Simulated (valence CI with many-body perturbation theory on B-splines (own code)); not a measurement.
# Which ion has this spectrum?

A relativistic CI+MBPT calculation for an atom or ion with 22 electrons gives these levels (cm⁻¹):

```tsv
J	Parity	E	g
0	even	0	
1	even	1313787	1.48
4	even	1425422	1.04
2	even	1476049	1.16
3	even	1506215	1.08
2	even	2708625	1.33
0	even	2715822	
4	even	2737697	1.12
3	even	2763167	1.19
5	even	2786821	1.07
6	even	2810044	1.05
1	even	2860277	1.02
3	even	2874806	1.03
4	even	2882104	1.02
```

The energies are calculated, and their last digits are not significant.

**Question.** Which is it?
A. Ra66+
B. Pa69+
C. U70+
D. Ac67+

**Answer.** D. Ac67+, ground level (3d3/2^4) J=0.

The run behind this took 22 s (wall time) on one thread of Intel Xeon at 2.3 GHz. The host was shared, so the time is rough.
